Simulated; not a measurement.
All-electron atom: the einsteinium ion Es89+ in [Ne].

All-electron calculation, scalar-relativistic Kohn-Sham, PBE, spin-polarised, spherical densities, finite nucleus; Fermi nuclear charge, rms radius 5.85 fm (estimated from 0.836 A^(1/3) + 0.57 fm). Program: a radial shooting solver on a logarithmic mesh with Libxc functionals.

Energy parts (hartree):
total: -21503.0811
kinetic: 28075.6986
electron-nucleus: -50550.4310
Hartree: 1175.0108
exchange-correlation: -203.3594

Orbitals (lengths in bohr, moments of r in powers of bohr; r(max) is where P^2 peaks):
orbital  occ.  eigenvalue (hartree)  <1/r>    r(max)
1s          2             -5466.963  140.9  0.007061
2s          2             -1322.667  33.71   0.04268
2p          6             -1134.590  26.94   0.03718

The highest occupied level is 2p at -30874 eV. For comparison, the ionisation energy in NIST's Atomic Spectra Database is 29700 eV (theoretical). In exact Kohn-Sham theory the highest level is minus the ionisation energy, but local and semilocal functionals leave it too shallow, through self-interaction and a potential that decays too fast; potentials with the right tail come closer. The electron density at the nucleus is 1.207e+07 e/bohr^3 (large components only). Summed over all electrons, <r^2> = 0.02335 bohr^2, which gives a Langevin (diamagnetic) susceptibility term of -0.0185 x 10^-6 cm^3/mol. The density falls to 0.001 e/bohr^3 at r = 0.24 bohr.

Beside tabulated values, note that scalar-relativistic runs lack spin-orbit coupling.

Time and hardware: the run behind this took 0.08 s of wall time on one thread (processor not recorded).
